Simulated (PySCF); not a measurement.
C2H5FO2Si, SMILES FC1([SiH3])OCO1. Atoms are numbered in the order given.

```xyz
11

F     -1.6481     0.0252     0.0000
C     -0.2902     0.0752     0.0000
Si     0.4230    -1.7155     0.0000
O      0.1791     0.9123    -1.0179
C      0.6670     1.7625     0.0000
O      0.1791     0.9123     1.0179
H      1.9091    -1.6014     0.0000
H     -0.0487    -2.4184    -1.2257
H     -0.0487    -2.4184     1.2257
H      1.7688     1.8400     0.0000
H      0.2032     2.7661     0.0000
```

Geometry: PBE0-D3(BJ)/def2-SVP. This is a generated structure with no PubChem entry under its InChIKey; it may be hypothetical.

Level of theory: PBE/def2-TZVP (PySCF).

Atomic charges (e):

```csv
atom,meta-Löwdin,Löwdin,IAO,Mulliken
F1,-0.27,0.19,-0.28,-0.14
C2,0.42,-0.72,0.40,0.27
Si3,0.39,0.30,0.53,0.11
O4,-0.38,0.21,-0.39,-0.27
C5,0.19,-0.35,0.15,0.12
O6,-0.38,0.21,-0.39,-0.27
H7,-0.07,-0.02,-0.10,-0.02
H8,-0.06,-0.02,-0.09,-0.01
H9,-0.06,-0.02,-0.09,-0.01
H10,0.11,0.11,0.14,0.10
H11,0.12,0.11,0.15,0.10
```

Computed Mayer and Wiberg (Löwdin basis) orders of the bonds:
| bond | Mayer | Wiberg |
|---|---|---|
| F1–C2 | 1.12 | 1.74 |
| C2–Si3 | 0.94 | 1.04 |
| C2–O4 | 1.05 | 1.48 |
| O4–C5 | 1.03 | 1.45 |
| C2–O6 | 1.05 | 1.48 |
| C5–O6 | 1.03 | 1.45 |
| Si3–H7 | 0.94 | 0.95 |
| Si3–H8 | 0.94 | 0.95 |
| Si3–H9 | 0.94 | 0.95 |
| C5–H10 | 0.93 | 0.91 |
| C5–H11 | 0.94 | 0.91 |
